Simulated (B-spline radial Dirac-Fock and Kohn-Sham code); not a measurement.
# Electron momentum distribution of Np⁸⁶⁺: Compton profiles

System: Np⁸⁶⁺ in the configuration [He] 2s2 2p3.

The run's input, task.json:

```json
{"items": [{
  "Z": 93,
  "q": 86,
  "cfg": [[1, 0, 2], [2, 0, 2], [2, 1, 3]],
  "A": 237,
  "rrms": 5.7436,
  "do": ["scatter"],
  "s": [0.0, 0.05, 0.1, 0.15, 0.2, 0.25, 0.3, 0.35, 0.4, 0.45, 0.5, 0.6, 0.7, 0.8, 0.9, 1.0, 1.1, 1.2, 1.4, 1.6, 1.8, 2.0, 2.5, 3.0, 3.5, 4.0, 5.0, 6.0],
  "pz": [0, 0.1, 0.2, 0.3, 0.4, 0.5, 0.6, 0.8, 1.0, 1.2, 1.4, 1.6, 1.8, 2.0, 2.5, 3.0, 4.0, 5.0, 7.0, 10.0, 15.0, 20.0, 30.0, 40.0, 60.0, 100.0],
  "hv_scatter": [1000, 8047.8, 10000, 20000, 50000, 100000, 200000, 500000]
}]}
```

Launch: `python xray_run.py task.json out`

Model: the impulse approximation on Dirac-Fock densities. Program: a radial atomic solver. pz is in atomic units of momentum; subshell profiles are per electron, for a selection of subshells; open shells are spread over both j values by their weights.

```
 pz   J total  J 1s1/2   J 2s1/2   J 2p1/2   J 2p3/2
 10   0.09338  0.00709    0.0194    0.0120    0.0142
 15   0.08013  0.00687    0.0141    0.0116    0.0134
 20   0.06574  0.00657   0.00909    0.0107    0.0119
 30   0.04119  0.00582   0.00296   0.00799   0.00782
 40   0.02580  0.00497  0.000992   0.00518   0.00435
 60   0.01205  0.00335  0.000642   0.00183   0.00112
100  0.003866  0.00135  0.000360  0.000260  8.99e-05
```

Question: What is the peak value J(0), and which subshell contributes most to it?

Answer: J(0) = 0.1063. The 2s1/2 subshell gives the largest part, 48 %.

Mean momentum ⟨p⟩ by subshell (a.u.): 1s1/2 114, 2s1/2 41.7, 2p1/2 53.8, 2p3/2 43.3.

Values without a named source are computed, but for edge energies of neutral atoms, which are taken from tables.
